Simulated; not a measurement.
The numbers below are computed, except where a source is named.
Kr, 36 electrons, occupied as [Ar] 3d10 4s2 4p4 4f2 (not the ground configuration). Level of theory: scalar-relativistic Kohn-Sham, PBE, spin-polarised, spherical densities, finite nucleus; open shells are filled with parallel spins first; Fermi nuclear charge, rms radius 4.1884 fm (a radial shooting solver on a logarithmic mesh with Libxc functionals).

Local quantities along the radius. ELF = 1/(1 + alpha^2) is the electron localisation function; alpha = (tau - tau_W)/tau_unif compares the Pauli kinetic energy density with that of the uniform gas (summed over spins). tau is taken from the large components.

```
   r/bohr * ELF (the largest magnitude, 1, reaches the edge; | marks zero)
 0.003652 |                                                      *
  0.00503 |                                                      *
 0.006927 |                                                      *
 0.009463 |                                                      *
  0.01303 |                                                      *
  0.01795 |                                                      *
  0.02471 |                                                    *
  0.03403 |                                              *
  0.04687 |                           *
  0.06455 |               *
  0.08889 |                          *
   0.1224 |                                         *
   0.1686 |                                       *
   0.2303 |                 *
   0.3171 |                    *
   0.4368 |                                        *
   0.6015 |                                       *
   0.8283 |                  *
    1.141 |              *
    1.571 |                                          *
    2.163 |                                         *
    2.979 |          *
    4.103 *
     5.65 |*
    7.718 | *
    10.63 |  *
    14.64 |*
    20.16 *
    27.76 *
```

On this mesh the ELF has minima near r = 0.065, 0.27, 0.97, 4.1 bohr, which separate the shells, and maxima near 0.14 (0.78), 0.51 (0.78), 1.8 (0.82).

Timing: the run behind this took 0.4 s of wall time on one thread (processor not recorded).
